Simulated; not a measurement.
Relaxation of GeH4 (multiplicity 3). Method: r2SCANh/def2-TZVP, unrestricted.

Input:
```yaml
crystal:
  periodic: [false, false, false]
  atoms:
    - { symbol: Ge, position_ang: [0.0149, -0.0148, -0.018] }
    - { symbol: H, position_ang: [-0.6085, -0.8573, -1.0898] }
    - { symbol: H, position_ang: [0.5687, -0.8543, 1.138] }
    - { symbol: H, position_ang: [-1.0626, 0.9018, 0.5532] }
    - { symbol: H, position_ang: [1.0875, 0.8245, -0.5834] }
basis:
  gaussian: { orbitals: def2-TZVP }
hamiltonian:
  xc: r2scanh
magnetization:
  spin_polarized: true
  initial_magnetization: 2
relax:
  f_tol: 0.004
  max_steps: 150
  escape_saddle: false
```

Output:

```
[...]
mean field -56578.65397500 eV, -2079.2271831923 hartree, gradient 3.7e-5 eV, S^2 2.003217; 0 other end points of the search recorded, 0 dependent functions left out
the calculation of the forces begins
reference -56578.65398686 eV, -2079.2271836279 hartree; 19, 17 occupied and 53, 55 virtual orbitals, 553 factors
relax step   9: F+E_penalty+E_count = -56578.65397500 eV  Δ(F+E_penalty+E_count) = -6.578e-3 eV  max|allowed force component| = 5.242e-2 eV/Å  Δτ_max = 0.0274 Å  (28 SCF iters, accepted)
these checks for a lower state are left out or cut short: starts, cluster_reference, orbital_swaps, neighbouring_geometries, increment
integrals: 0.02 GiB planned
553 factors; their error is unknown
mean field: 0.26 GiB planned
mean field -56578.66027024 eV, -2079.2274145381 hartree, gradient 3.9e-5 eV, S^2 2.003326; 0 other end points of the search recorded, 0 dependent functions left out
the calculation of the forces begins
reference -56578.66028223 eV, -2079.2274149787 hartree; 19, 17 occupied and 53, 55 virtual orbitals, 553 factors
relax step  10: F+E_penalty+E_count = -56578.66027024 eV  Δ(F+E_penalty+E_count) = -6.295e-3 eV  max|allowed force component| = 3.609e-2 eV/Å  Δτ_max = 0.1148 Å  (27 SCF iters, accepted)
these checks for a lower state are left out or cut short: starts, cluster_reference, orbital_swaps, neighbouring_geometries, increment
integrals: 0.02 GiB planned
553 factors; their error is unknown
mean field: 0.26 GiB planned
mean field -56578.66587420 eV, -2079.2276204796 hartree, gradient 4.8e-5 eV, S^2 2.003465; 0 other end points of the search recorded, 0 dependent functions left out
the calculation of the forces begins
reference -56578.66588640 eV, -2079.2276209279 hartree; 19, 17 occupied and 53, 55 virtual orbitals, 553 factors
relax step  11: F+E_penalty+E_count = -56578.66587420 eV  Δ(F+E_penalty+E_count) = -5.604e-3 eV  max|allowed force component| = 2.778e-2 eV/Å  Δτ_max = 0.1911 Å  (27 SCF iters, accepted)
these checks for a lower state are left out or cut short: starts, cluster_reference, orbital_swaps, neighbouring_geometries, increment
integrals: 0.02 GiB planned
553 factors; their error is unknown
mean field: 0.26 GiB planned
mean field -56578.66689147 eV, -2079.2276578639 hartree, gradient 1.2e-5 eV, S^2 2.003466; 0 other end points of the search recorded, 0 dependent functions left out
the calculation of the forces begins
reference -56578.66690374 eV, -2079.2276583145 hartree; 19, 17 occupied and 53, 55 virtual orbitals, 553 factors
relax step  12: F+E_penalty+E_count = -56578.66689147 eV  Δ(F+E_penalty+E_count) = -1.017e-3 eV  max|allowed force component| = 8.190e-3 eV/Å  Δτ_max = 0.0613 Å  (25 SCF iters, accepted)
these checks for a lower state are left out or cut short: starts, cluster_reference, orbital_swaps, neighbouring_geometries, increment
integrals: 0.02 GiB planned
553 factors; their error is unknown
mean field: 0.26 GiB planned
mean field evaluation 128: about -56578.6683 eV, gradient 3.7e-2 eV
mean field -56578.66834778 eV, -2079.2277113821 hartree, gradient 4.0e-5 eV, S^2 2.003529; 0 other end points of the search recorded, 0 dependent functions left out
the calculation of the forces begins
reference -56578.66836028 eV, -2079.2277118414 hartree; 19, 17 occupied and 53, 55 virtual orbitals, 553 factors
relax step  13: F+E_penalty+E_count = -56578.66834778 eV  Δ(F+E_penalty+E_count) = -1.456e-3 eV  max|allowed force component| = 2.337e-2 eV/Å  Δτ_max = 0.1809 Å  (27 SCF iters, accepted)
these checks for a lower state are left out or cut short: starts, cluster_reference, orbital_swaps, neighbouring_geometries, increment
integrals: 0.02 GiB planned
553 factors; their error is unknown
mean field: 0.26 GiB planned
mean field -56578.66838717 eV, -2079.2277128298 hartree, gradient 3.8e-5 eV, S^2 2.003555; 0 other end points of the search recorded, 0 dependent functions left out
the calculation of the forces begins
reference -56578.66839981 eV, -2079.2277132940 hartree; 19, 17 occupied and 53, 55 virtual orbitals, 553 factors
relax step  14: F+E_penalty+E_count = -56578.66838717 eV  Δ(F+E_penalty+E_count) = -3.939e-5 eV  max|allowed force component| = 4.619e-2 eV/Å  Δτ_max = 0.1082 Å  (28 SCF iters, accepted)
these checks for a lower state are left out or cut short: starts, cluster_reference, orbital_swaps, neighbouring_geometries, increment
integrals: 0.02 GiB planned
553 factors; their error is unknown
mean field: 0.26 GiB planned
mean field -56578.66828560 eV, -2079.2277090969 hartree, gradient 3.7e-5 eV, S^2 2.003558; 0 other end points of the search recorded, 0 dependent functions left out
the calculation of the forces begins
reference -56578.66829831 eV, -2079.2277095642 hartree; 19, 17 occupied and 53, 55 virtual orbitals, 553 factors
relax step  15: F+E_penalty+E_count = -56578.66828560 eV  Δ(F+E_penalty+E_count) = +1.016e-4 eV  max|allowed force component| = 1.015e-1 eV/Å  Δτ_max = 0.0647 Å  (28 SCF iters, rejected (line search))
these checks for a lower state are left out or cut short: starts, cluster_reference, orbital_swaps, neighbouring_geometries, increment
integrals: 0.02 GiB planned
553 factors; their error is unknown
mean field: 0.26 GiB planned
mean field -56578.66867255 eV, -2079.2277233171 hartree, gradient 3.7e-5 eV, S^2 2.003555; 0 other end points of the search recorded, 0 dependent functions left out
the calculation of the forces begins
reference -56578.66868523 eV, -2079.2277237830 hartree; 19, 17 occupied and 53, 55 virtual orbitals, 553 factors
relax step  16: F+E_penalty+E_count = -56578.66867255 eV  Δ(F+E_penalty+E_count) = -2.854e-4 eV  max|allowed force component| = 3.286e-2 eV/Å  Δτ_max = 0.0316 Å  (29 SCF iters, accepted)
these checks for a lower state are left out or cut short: starts, cluster_reference, orbital_swaps, neighbouring_geometries, increment
integrals: 0.02 GiB planned
553 factors; their error is unknown
mean field: 0.26 GiB planned
mean field -56578.66875418 eV, -2079.2277263169 hartree, gradient 1.8e-5 eV, S^2 2.003563; 0 other end points of the search recorded, 0 dependent functions left out
the calculation of the forces begins
reference -56578.66876690 eV, -2079.2277267844 hartree; 19, 17 occupied and 53, 55 virtual orbitals, 553 factors
relax step  17: F+E_penalty+E_count = -56578.66875418 eV  Δ(F+E_penalty+E_count) = -8.163e-5 eV  max|allowed force component| = 1.505e-2 eV/Å  Δτ_max = 0.0342 Å  (26 SCF iters, accepted)
these checks for a lower state are left out or cut short: starts, cluster_reference, orbital_swaps, neighbouring_geometries, increment
integrals: 0.02 GiB planned
553 factors; their error is unknown
mean field: 0.26 GiB planned
mean field -56578.66877612 eV, -2079.2277271231 hartree, gradient 9.0e-5 eV, S^2 2.003569; 0 other end points of the search recorded, 0 dependent functions left out
the calculation of the forces begins
reference -56578.66878887 eV, -2079.2277275917 hartree; 19, 17 occupied and 53, 55 virtual orbitals, 553 factors
relax step  18: F+E_penalty+E_count = -56578.66877612 eV  Δ(F+E_penalty+E_count) = -2.194e-5 eV  max|allowed force component| = 8.606e-3 eV/Å  Δτ_max = 0.0198 Å  (22 SCF iters, accepted)
these checks for a lower state are left out or cut short: starts, cluster_reference, orbital_swaps, neighbouring_geometries, increment
integrals: 0.02 GiB planned
553 factors; their error is unknown
mean field: 0.26 GiB planned
mean field -56578.66878004 eV, -2079.2277272673 hartree, gradient 1.5e-5 eV, S^2 2.003570; 0 other end points of the search recorded, 0 dependent functions left out
the calculation of the forces begins
reference -56578.66879279 eV, -2079.2277277359 hartree; 19, 17 occupied and 53, 55 virtual orbitals, 553 factors
relax step  19: F+E_penalty+E_count = -56578.66878004 eV  Δ(F+E_penalty+E_count) = -3.922e-6 eV  max|allowed force component| = 3.331e-3 eV/Å  Δτ_max = 0.0012 Å  (22 SCF iters, accepted)
integrals: 0.02 GiB planned
553 factors; their error is unknown
mean field: 0.26 GiB planned
mean field evaluation 160: about -56578.5644 eV, gradient 3.7e-2 eV
mean field -56578.66878004 eV, -2079.2277272673 hartree, gradient 1.5e-5 eV, S^2 2.003570; 1 other end points of the search recorded, 0 dependent functions left out
the calculation of the forces begins
reference -56578.66879279 eV, -2079.2277277359 hartree; 19, 17 occupied and 53, 55 virtual orbitals, 553 factors
Total energy: -56578.66879279 eV, -2079.2277277359 hartree
Atom 0 at    -0.426291     0.631449    -0.884716 Å, force    -0.002101    -0.003331    -0.001009 eV/Å
Atom 1 at    -0.686304    -0.821683    -1.296757 Å, force     0.000100     0.002227     0.000333 eV/Å
Atom 2 at     1.189063    -1.708658     2.542732 Å, force     0.000060    -0.000050     0.000101 eV/Å
Atom 3 at    -1.151504     0.978289     0.420017 Å, force     0.000301     0.000351     0.000095 eV/Å
Atom 4 at     1.075036     0.920503    -0.781277 Å, force     0.001639     0.000803     0.000480 eV/Å
Dipole moment:    -0.001515     0.002696    -0.002840 e Å
```

Vibrations at the relaxed geometry, end of the output:

```
Total energy: -56578.66877271 eV, -2079.2277269978 hartree
Atom 0 at    -0.426291     0.631449    -0.884716 Å, force    -0.002126    -0.003209    -0.000999 eV/Å
Atom 1 at    -0.686304    -0.821683    -1.296757 Å, force     0.000067     0.002227     0.000267 eV/Å
Atom 2 at     1.189063    -1.708658     2.542732 Å, force     0.000067    -0.000059     0.000209 eV/Å
Atom 3 at    -1.151504     0.978289     0.420017 Å, force     0.000328     0.000246     0.000113 eV/Å
Atom 4 at     1.075036     0.920503    -0.781277 Å, force     0.001664     0.000796     0.000410 eV/Å
Dipole moment:    -0.001509     0.002693    -0.002837 e Å
Vibrations: -28.38 -15.30 50.34 678.63 864.41 864.51 2128.87 2169.94 2170.60 cm⁻¹, zero-point energy 0.553422 eV
```

Outcome: it ends as separated GeH3 + H (closest contact H3···H4 4.1 Å), SMILES [GeH3].[H]; not converged to a minimum (a soft mode at 28i cm⁻¹ is left). Which piece holds the spin is not read from the run. Distances between the pieces and their soft modes are only loosely converged. At this level the state lies 86.7 kcal/mol above the end found at multiplicity 1. <S²> = 2.00. Bonds are judged by distance (1.2 times the sum of covalent radii, 1.32 for bridging hydrogen, 1.5 where pieces are held stiffly; atoms across a flat four-ring of two O, N, S or halogen bridges, and doubly bridged s-block atoms, are not joined). Atom labels in these lines count from 1, the log counts from 0.
